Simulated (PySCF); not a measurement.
# A survey of 33S NMR shifts

PySCF 2.14 calculation with structure optimised with GFN2-xTB and GIAO PBE0/pcSseg-1 shieldings; averaged over atoms made equivalent by symmetry, fast rotation or ring inversion, non-relativistic, gas phase, one conformer.

Shieldings were converted by a linear fit to measured shifts: 33S (scatter 33.3 ppm rms vs sulfate, solution or neat liquid). Occasional misses reach two or three times the rms, and more in compound classes unlike the fitted ones.

Problem. Give the 33S shifts of `Cl[Si@H]1SCC12CCC2`, `C=C/C(C)=C(/Cl)S[SiH3]`.

Solution. 
```tsv
compound	environment	δ (ppm)
Cl[Si@H]1SCC12CCC2	sulfur bonded to C, Si, in a 4-membered ring	-369
C=C/C(C)=C(/Cl)S[SiH3]	sulfur bonded to C, Si	-342
```

Problem. Match the shifts 622, -304, -352, -445 ppm to `CS[C@@H](C)[SiH2]F`, `C=C/C=C(\C)S[SiH2]Cl`, `C=C(Cl)[C@@H]1C[C@H]1S[SiH3]`, `[SiH3]/C=C(/[SiH3])C1CC(=S)C1`.

Solution. 622: [SiH3]/C=C(/[SiH3])C1CC(=S)C1 (thione sulfur); -304: C=C/C=C(\C)S[SiH2]Cl (sulfur bonded to C, Si); -352: CS[C@@H](C)[SiH2]F (sulfide sulfur); -445: C=C(Cl)[C@@H]1C[C@H]1S[SiH3] (sulfur bonded to C, Si).

Timing: 6 timed runs behind this (PBE0/pcSseg-1 NMR shielding; inputs of 15 to 21 atoms) needed 21 to 89 s of wall time each (median 75 s), on one thread of Arm Neoverse N1 or Arm Neoverse V1. The hosts were shared with other jobs, which can slow a run.
